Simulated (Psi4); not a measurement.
gold atom (Au), doublet (core potentials on Au).

Psi4 was given this input:
```
memory 2 GB

molecule mol {
0 2
Au    0.000000    0.000000    0.000000
}

set {
  basis def2-tzvpp
  reference uhf
}

energy('scf')
print_variables()
```

Problem. What does this run give for the total energy, number of basis functions, <S^2>, dipole moment?

Solution. 
total energy: -134.7898 Eh
number of basis functions: 56
<S^2>: 0.753
dipole moment: 0.00 D

These values belong to the state on which the SCF converged, which isn't shown to be the lowest.
